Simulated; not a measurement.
The numbers below are computed, except where a source is named.
All-electron atom: S4+ in [Ne] 3s2. Level of theory: scalar-relativistic Kohn-Sham, exchange-only r2SCAN, spin-polarised, spherical densities, finite nucleus; meta-GGA in the generalised Kohn-Sham scheme; Fermi nuclear charge, rms radius 3.2611 fm (a radial shooting solver on a logarithmic mesh with Libxc functionals).

X-ray form factor f0, the Fourier transform of the density (f0(0) = 12):

sin(theta)/lambda (1/angstrom),f0 (electrons)
0.05,11.873
0.1,11.516
0.15,10.988
0.2,10.364
0.25,9.716
0.3,9.092
0.4,7.990
0.5,7.064
0.6,6.235
0.8,4.740
1,3.534
1.25,2.514
1.5,1.926
2,1.410

The run behind this took 0.1 s (wall time) on one thread (processor not recorded).
